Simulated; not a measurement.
Question: Species: neutral plutonium. Configuration: [Rn] 5f6 7s2 (the NIST ground configuration). All-electron calculation, Dirac Kohn-Sham, PBE, spin-unpolarised, spherical densities, point nucleus; open shells are shared between the two j in proportion to 2j + 1. Program: a radial shooting solver on a logarithmic mesh with Libxc functionals. Some entries of the table are withheld. Estimate them.

orbital     occ.  eigenvalue (Ry)  r(max) (bohr)
1s1/2          2        -8974.403       0.007793
2s1/2          2        -1689.600        0.04692
2p1/2          2        -1629.754        0.03330
2p3/2          4        -1316.277        0.04251
3s1/2          2        -429.3288         0.1326
3p1/2          2        -402.2415         0.1226
3p3/2          4        -329.5933         0.1409
3d3/2          4              (1)         0.1082
3d5/2          6              (2)         0.1130
4s1/2          2        -110.6664         0.2949
4p1/2          2        -98.40522         0.2907
4p3/2          4        -79.25928         0.3258
4d3/2          4        -59.91795         0.3132
4d5/2          6        -56.42421         0.3232
4f5/2          6        -30.97987         0.2735
4f7/2          8        -30.05242         0.2779
5s1/2          2        -24.67698         0.6093
5p1/2          2        -19.84785         0.6258
5p3/2          4        -15.20132         0.6980
5d3/2          4         -8.16602         0.7503
5d5/2          6         -7.47580         0.7737
6s1/2          2         -3.58539          1.295
6p1/2          2         -2.19862          1.415
6p3/2          4         -1.47320          1.620
7s1/2          2         -0.28454          3.490
5f5/2    2.57143              (3)         0.9829
5f7/2    3.42857              (4)          1.004

Answer: 
(1) 3d3/2 eigenvalue (Ry): -287.2997
(2) 3d5/2 eigenvalue (Ry): -272.7518
(3) 5f5/2 eigenvalue (Ry): -0.18179
(4) 5f7/2 eigenvalue (Ry): -0.10754

Timing: the run behind this took 0.22 s of wall time on one thread (processor not recorded).
